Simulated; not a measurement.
Computed with an electronic-structure code on PBE0-D4/def2-TZVP structures; ΔE is electronic, products minus reactants. CBS: MP2 limit from def2 TZ/QZ plus the TZ coupled-cluster correction, frozen cores. DFT in def2-TZVPP. One conformer a species, not always the lowest.

`BCB(C)C` + `O[SiH]1CN1` → `B[Si]1(O)CN1` + `CB(C)C`  (formal exchange of groups at a B–C bond)

```csv
species,PBE-D4 energy (Eh)
`BCB(C)C`,-169.83205
`O[SiH]1CN1`,-460.33984
`B[Si]1(O)CN1`,-485.71984
`CB(C)C`,-144.43808
```

Task: Work out ΔE.

Result: ΔE = (-485.71984) + (-144.43808) − (-169.83205) − (-460.33984) = 0.01397 Eh = +36.7 kJ/mol. CCSD(T)/CBS gives +46.8 kJ/mol.

Largest T1 diagnostic among the species: 0.014.

From PBE to PBE0 (25 % exact exchange), in def2-TZVPP and without D4, ΔE moves by +5.5 kJ/mol.

Wall-clock times of runs on species here: PBE0-D4/def2-TZVP vibrational analysis (3 runs), 69 s to 2.2 min each. They ran on 2 to 4 threads of Arm Neoverse V2 or Intel Xeon 6975P-C. Shared hosts; development build.
